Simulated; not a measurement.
At2+, configuration [Xe] 4f14 5d9 6s2 6p3 7s1 (not the ground configuration). All-electron calculation, Dirac Kohn-Sham, OLYP, spin-unpolarised, spherical densities, finite nucleus; open shells fill j = l - 1/2 first; Fermi nuclear charge, rms radius 5.5391 fm. Program: a radial shooting solver on a logarithmic mesh with Libxc functionals.

Unscreened Slater integrals over Kohn-Sham orbitals (eV). Large and small components are both included.

\begin{tabular}{lr}
integral & value \\ \hline
F0(7s1/2,7s1/2) & 5.8179 \\
F0(7s1/2,6p3/2) & 6.9621 \\
G1(7s1/2,6p3/2) & 0.89689 \\
F0(7s1/2,6p1/2) & 7.0736 \\
G1(7s1/2,6p1/2) & 0.62475 \\
F0(7s1/2,6s1/2) & 7.1969 \\
G0(7s1/2,6s1/2) & 0.36700 \\
F0(6p3/2,6p3/2) & 10.699 \\
F2(6p3/2,6p3/2) & 5.8674 \\
F0(6p3/2,6p1/2) & 11.216 \\
G2(6p3/2,6p1/2) & 5.9319 \\
F0(6p3/2,6s1/2) & 11.775 \\
G1(6p3/2,6s1/2) & 7.1071 \\
F0(6p1/2,6p1/2) & 11.852 \\
F0(6p1/2,6s1/2) & 12.560 \\
G1(6p1/2,6s1/2) & 8.5451 \\
F0(6s1/2,6s1/2) & 13.460 \\
\end{tabular}

The run behind this took 0.11 s of wall time on one thread (processor not recorded).
